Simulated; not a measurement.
The numbers below are computed, except where a source is named.
Question: The mean radii <r> (bohr) of the occupied orbitals of an atom or ion are listed with their occupations. Level of theory: scalar-relativistic Kohn-Sham, LDA (Slater exchange, Perdew-Wang correlation), spin-polarised, spherical densities, point nucleus (a radial shooting solver on a logarithmic mesh with Libxc functionals).

| orbital | occ. | <r> |
|---|---|---|
| 1s up | 1 | 0.01478 |
| 1s down | 1 | 0.01478 |
| 2s up | 1 | 0.06141 |
| 2s down | 1 | 0.06139 |
| 2p up | 3 | 0.05622 |
| 2p down | 3 | 0.05620 |
| 3s up | 1 | 0.1477 |

Name the element and its charge. Open shells, if any, are filled with parallel spins first.

Answer: Z = 87, francium, charge +76: Fr76+ in [Ne] 3s1. The 1s radius gives Z: for a bare nucleus <r> = (2 gamma + 1)/(2Z) with gamma = sqrt(1 - (Z/c)^2), 0.01463 bohr for Z = 87, and screening makes it slightly larger (0.01478 here). The occupations add up to 11, and the charge is Z minus that.

Run time: the calculation behind this needed 0.15 s of wall time on one thread (processor not recorded).
